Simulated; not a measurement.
Reactions of C$_{5}$H$_{12}$O (`CCCCCO`).

Calculated with an electronic-structure code (gas phase, PBE0-D4/def2-TZVP geometries, no zero-point term in ΔE). CCSD(T)/CBS is the MP2 limit (def2-TZVPP, def2-QZVPP) plus CCSD(T) − MP2 in def2-TZVPP, frozen cores. This one scheme is used for every species, atoms too. Functionals use def2-TZVPP. Open shells (•) are unrestricted, without spin–orbit coupling. Spin–orbit coupling would lower the free atoms: a little for C, O. def2 core potentials past Kr. For Sb, Se, Sn outer-core shells are correlated without core-valence functions, so the limit isn't a true one: a few kJ/mol of doubt a bond, and 10 to 20 or more in all where bonds break to atoms. Scalar relativity is left out up to krypton. One conformer a species, not always the lowest.

| reaction | ωB97X-V (kJ/mol) | r2SCAN-D4 (kJ/mol) | HF/CBS(def2) (kJ/mol) | ωB97M-V (kJ/mol) | CCSD(T)/CBS(def2) (kJ/mol) |
| --- | --- | --- | --- | --- | --- |
| `CCCCCO` + `[OH][SnH2][F]` → `C[O][SnH2][F]` + `CCCCO` | 53 | 54 | 43 | 56 | 57 |
| `CCCCCO` → `CC(C)(C)CO` | -16 | -17 | -3 | -18 | -18 |
| `CCCCCO` → `CC(C)C(C)O` | -19 | -21 | -11 | -21 | -22 |
| `CCCCCO` + H₂Se → `OC[SeH]` + `CCCC` | 8 | 1 | 7 | 7 | 6 |
| `CCCCCO` + H–F → `CCCCF` + CH₃OH | 38 | 39 | 19 | 42 | 52 |
| `CCCCCO` + H₂S → `CCCS` + ethanol | 7 | 4 | 5 | 7 | 7 |
| `CCCCCO` → 5 C• + 12 H• + O• | 7089 | 7091 | 5302 | 7099 | 7085 |
| `CCCCCO` + `[NH2][SbH2]` → `CC[NH][SbH2]` + `CCCO` | 24 | 23 | 21 | 26 | 24 |
| `CCCCCO` + `C#CS` → `C#CSCO` + `CCCC` | -6 | -14 | -5 | -6 | -6 |
| `CCCCCO` + H₂S → `OCCCS` + ethane | 9 | 7 | 4 | 10 | 10 |

Largest T1 diagnostic: 0.014, for `[OH][SnH2][F]`.

Wall-clock times of runs on species here (2 to 18 atoms): PBE0-D4/def2-TZVPP single point (22 runs), 0.15 to 5.5 s each on 2 to 4 threads, plus one NVIDIA H100 GPU for 3 of the runs; PBE0-D4/def2-TZVP vibrational analysis (16 runs), 1.2 s to 3.7 min each on 2 to 4 threads. They ran on various AMD EPYC, Arm Neoverse and Intel Xeon processors (where recorded). Some hosts and some GPUs were shared, and the program was a development build.
